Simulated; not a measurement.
Reactions of CH4AlClO2, SMILES `O[CH2][Al]([OH])[Cl]`.

Computed with an electronic-structure code on PBE0-D4/def2-TZVP structures; ΔE is electronic, products minus reactants. CCSD(T)/CBS is the MP2 limit (def2-TZVPP, def2-QZVPP) plus CCSD(T) − MP2 in def2-TZVPP, frozen cores. This one scheme is used for every species, atoms too. No spin–orbit coupling; open shells (•) take unrestricted orbitals. Spin–orbit coupling would lower the free atoms: a little for Al, C, Cl, O. One conformer a species, not always the lowest.

| reaction | CCSD(T)/CBS(def2) (kJ/mol) |
| --- | --- |
| `O[CH2][Al]([OH])[Cl]` + CH₄ → `C[CH2][Al]([OH])[Cl]` + H₂O | -65 |
| `O[CH2][Al]([OH])[Cl]` + `OBS` → `OBSCO` + `[OH][AlH][Cl]` | 13 |
| `O[CH2][Al]([OH])[Cl]` + H–F → `O[CH2][Al]([F])[Cl]` + H₂O | ? |
| `O[CH2][Al]([OH])[Cl]` + H–F → `[OH][Al]([F])[Cl]` + CH₃OH | -194 |
| `O[CH2][Al]([OH])[Cl]` → `[CH2]` (triplet) + `[OH][Al]([OH])[Cl]` | ? |
| `O[CH2][Al]([OH])[Cl]` + H₂ → `[OH][AlH][Cl]` + CH₃OH | -40 |
| `O[CH2][Al]([OH])[Cl]` + HCl → `[OH][Al]([Cl])[Cl]` + CH₃OH | ? |
| `O[CH2][Al]([OH])[Cl]` + `[AlH2][Cl]` → `O[CH2][AlH][Cl]` + `[OH][AlH][Cl]` | -2 |
| `O[CH2][Al]([OH])[Cl]` + H₂ → `O[CH2][AlH][Cl]` + H₂O | 121 |
| `O[CH2][Al]([OH])[Cl]` → Al• + C• + Cl• + 4 H• + 2 O• | 3334 |

**Question.** Fill in the missing values. (Estimate.)

**Answer.** The program gave: `O[CH2][Al]([OH])[Cl]` + H–F → `O[CH2][Al]([F])[Cl]` + H₂O: -43.9 kJ/mol; `O[CH2][Al]([OH])[Cl]` → `[CH2]` (triplet) + `[OH][Al]([OH])[Cl]`: +225.5 kJ/mol; `O[CH2][Al]([OH])[Cl]` + HCl → `[OH][Al]([Cl])[Cl]` + CH₃OH: -175.3 kJ/mol.

Largest T1 diagnostic: 0.018, for Al•.

Wall times of runs on species here (2 to 11 atoms): PBE0-D4/def2-TZVPP single point (18 runs), 0.05 to 4.7 s each; PBE0-D4/def2-TZVP vibrational analysis (16 runs), 0.15 s to 2.9 min each. They ran on 2 to 4 threads of various AMD EPYC, Arm Neoverse and Intel Xeon processors (where recorded). Some hosts were shared, so the times are rough. The program was a development build.
